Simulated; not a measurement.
Lr37+, configuration [Kr] 4d10 4f14 5s2 5p4. All-electron calculation, scalar-relativistic Kohn-Sham, LB94 model potential, spin-polarised, spherical densities, finite nucleus; open shells are filled with parallel spins first (spin-orbit coupling, left out, can overturn this in heavy ions); Fermi nuclear charge, rms radius 5.95 fm (estimated from 0.836 A^(1/3) + 0.57 fm). Program: a radial shooting solver on a logarithmic mesh with Libxc functionals.

Radial electron density D(r) = 4 pi r^2 rho(r):

| r (bohr) | D(r) (e/bohr) | spin D(r) |
|---|---|---|
| 0.000489 | 17.50 | -0.0000894 |
| 0.0005558 | 20.54 | -0.0000969 |
| 0.0006368 | 24.27 | -0.000102 |
| 0.0007237 | 28.31 | -0.000100 |
| 0.0008225 | 32.93 | -0.0000888 |
| 0.0009424 | 38.52 | -0.0000592 |
| 0.001071 | 44.48 | -0.00000489 |
| 0.001217 | 51.15 | 0.0000895 |
| 0.001395 | 59.03 | 0.000257 |
| 0.001585 | 67.21 | 0.000512 |
| 0.001802 | 76.07 | 0.000908 |
| 0.002048 | 85.55 | 0.00151 |
| 0.002346 | 96.14 | 0.00250 |
| 0.002666 | 106.4 | 0.00389 |
| 0.00303 | 116.6 | 0.00595 |
| 0.003472 | 127.1 | 0.00919 |
| 0.003946 | 136.2 | 0.0137 |
| 0.004485 | 144.1 | 0.0201 |
| 0.005138 | 150.5 | 0.0298 |
| 0.005839 | 154.3 | 0.0428 |
| 0.006637 | 155.7 | 0.0608 |
| 0.007604 | 154.3 | 0.0869 |
| 0.008642 | 150.7 | 0.120 |
| 0.009822 | 145.5 | 0.163 |
| 0.01125 | 139.6 | 0.220 |
| 0.01279 | 135.2 | 0.285 |
| 0.01454 | 133.8 | 0.360 |
| 0.01665 | 137.2 | 0.444 |
| 0.01893 | 145.9 | 0.519 |
| 0.02151 | 159.7 | 0.577 |
| 0.02465 | 177.7 | 0.600 |
| 0.02801 | 194.1 | 0.571 |
| 0.03184 | 205.9 | 0.481 |
| 0.03618 | 209.4 | 0.337 |
| 0.04146 | 202.6 | 0.160 |
| 0.04712 | 188.7 | 0.0325 |
| 0.05355 | 173.6 | 0.0175 |
| 0.06135 | 164.3 | 0.186 |
| 0.06973 | 167.4 | 0.510 |
| 0.07925 | 180.9 | 0.881 |
| 0.0908 | 197.8 | 1.12 |
| 0.1032 | 204.4 | 1.01 |
| 0.1173 | 194.4 | 0.598 |
| 0.1344 | 168.8 | 0.115 |
| 0.1527 | 143.5 | 0.0683 |
| 0.1736 | 130.5 | 0.660 |
| 0.1989 | 134.5 | 1.68 |
| 0.226 | 145.1 | 2.24 |
| 0.2569 | 147.3 | 1.83 |
| 0.2943 | 131.1 | 0.648 |
| 0.3345 | 102.7 | -0.0199 |
| 0.3802 | 72.78 | 0.767 |
| 0.4356 | 48.46 | 3.00 |
| 0.495 | 33.59 | 5.01 |
| 0.5626 | 23.03 | 5.55 |
| 0.6395 | 14.28 | 4.46 |
| 0.7326 | 6.992 | 2.54 |
| 0.8327 | 2.760 | 1.10 |
| 0.9464 | 0.8112 | 0.343 |
| 1.084 | 0.1531 | 0.0678 |
| 1.232 | 0.02161 | 0.00991 |
| 1.401 | 0.001996 | 0.000940 |

D(r) has 4 maxima, at r = 0.00664, 0.0356, 0.102, 0.247 bohr, and minima at 0.0143, 0.0633, 0.179 bohr, inside which lie 1.81, 10.67, 30.43 electrons.

Time and hardware: the calculation behind this took 0.29 s (wall time) on one thread (processor not recorded).
